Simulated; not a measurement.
`[CH3][Ga]([Cl])[SeH]`, relaxed with RKS PBE0-D4/def2-TZVP in the Gaussian-basis code of the program from a GFN2-xTB geometry. The force threshold is 0.005 eV/Å; the program also tests the step.

Charge 0, multiplicity 1.

Start:

```xyz
8

C     1.380   -0.401   -0.428
Ga   -0.536    0.208   -0.074
Cl   -1.728    0.985   -1.620
Se   -1.540    0.088    2.060
H     1.918   -0.545    0.511
H     1.376   -1.344   -0.984
H     1.898    0.348   -1.034
H    -2.769    0.661    1.568
```

Problem. How much energy does the relaxation release, and in how many steps? (Estimate.)

Solution. The program gave: 2.24 kcal/mol, in 20 steps, 2 of them rejected.

Problem. Which bonds change most? (Estimate.)

Solution. The program gave: C1–Ga2 from 2.041 to 1.950 Å; Ga2–Cl3 from 2.100 to 2.155 Å; Ga2–Se4 from 2.362 to 2.319 Å; Se4–H8 from 1.443 to 1.468 Å.

Problem. Give the relaxed structure. (Estimate.)

Solution. Computed: 
```xyz
8

C     1.349   -0.390   -0.414
Ga   -0.479    0.164   -0.025
Cl   -1.745    0.830   -1.637
Se   -1.478    0.184    2.068
H     1.871   -0.697    0.492
H     1.333   -1.221   -1.121
H     1.887    0.439   -0.877
H    -2.739    0.690    1.512
```

Wall-clock times of runs on this molecule (8 atoms): PBE0-D4/def2-TZVP relaxation, 58 s; PBE0-D4/def2-TZVP vibrational analysis, 1.7 min. They ran on 4 threads of Intel Xeon Platinum 8488C. The hosts were shared with other jobs. The program was a development build.
